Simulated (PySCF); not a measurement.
## CH7Cl2GeNSi

The system: CH7Cl2GeNSi, a small molecule; neutral, singlet. The structure, one conformer, was relaxed in the gas phase by PBE0-D3(BJ)/def2-SVP. No frequency run checks that it is a minimum.

SMILES: [CH3][Ge]([Cl])([Cl])[NH][SiH3]

```xyz
13

Ge   -1.179   -0.225    0.091
N     0.274   -0.317    1.168
Si    1.792    0.523    0.991
C    -0.785   -0.309   -1.790
Cl   -2.439   -1.864    0.707
Cl   -2.307    1.583    0.479
H     0.071   -0.747    2.067
H     1.832    1.033   -0.412
H     2.940   -0.407    1.218
H     1.942    1.675    1.931
H    -1.727   -0.339   -2.354
H    -0.215    0.582   -2.087
H    -0.195   -1.211   -2.003
```
Atom numbers follow the order of the file, from 1.

Shieldings: GIAO PBE0/pcSseg-1. Shifts are against computed references at the same level: C TMS (σ 184.4 ppm), H TMS (σ 31.27 ppm), Si TMS (σ 352.0 ppm). Core levels by delta-SCF with SCAN, pcX-2 on the ionised atom and pcseg-1 elsewhere, spin-free X2C (2p3/2 is the spin-free 2p value less a third of a first-order spin-orbit splitting); from the vacuum level, for chosen atoms.

(1) Give the shieldings and core levels atom by atom.

(2) By CAM-B3LYP/def2-SVPD (TDDFT singlets, Tamm-Dancoff triplets, ionisation by delta-SCF), where does absorption start, and what does vertical ionisation take?

Answers

(1) 
```
      atoms          bonded to  σ (ppm)  δ (ppm)  core level (eV)
        Ge1   1 C + 2 Cl + 1 N   1192.3        -                -
         N2  1 Ge + 1 Si + 1 H    221.1        -        1s 404.53
        Si3          1 N + 3 H    406.4    -54.4     2p3/2 107.36
         C4         1 Ge + 3 H    175.8      8.6        1s 291.05
        Cl5               1 Ge    850.1        -     2p3/2 205.65
        Cl6               1 Ge    814.2        -     2p3/2 205.38
         H7                1 N    30.66     0.60                -
  H8 H9 H10               1 Si    26.59     4.67                -
H11 H12 H13                1 C    30.23     1.03                -
```

Values are those of this one static structure, with the three H of a rotating XH3 group averaged; atoms that internal rotation interchanges would show their mean in an NMR spectrum.

(2) The lowest singlet lies at 6.42 eV (f 0.028), the strongest of the first 6 at 7.31 eV (f 0.083), the lowest triplet at 5.95 eV; vertical ionisation takes 9.93 eV.

Shieldings and excitations lack spin-orbit coupling, which matters at and next to atoms heavier than Zn.

Time and hardware: 3 timed runs behind this (inputs of 13 atoms) took 31 s to 4.9 min of wall time each, on one thread of Intel Xeon Platinum 8488C. Among them: PBE0/pcSseg-1 NMR shielding, 31 s; TDDFT CAM-B3LYP/def2-SVPD, 4.9 min. The times give a sense of scale, and aren't a controlled comparison. The hosts were shared with other jobs, which can slow a run.
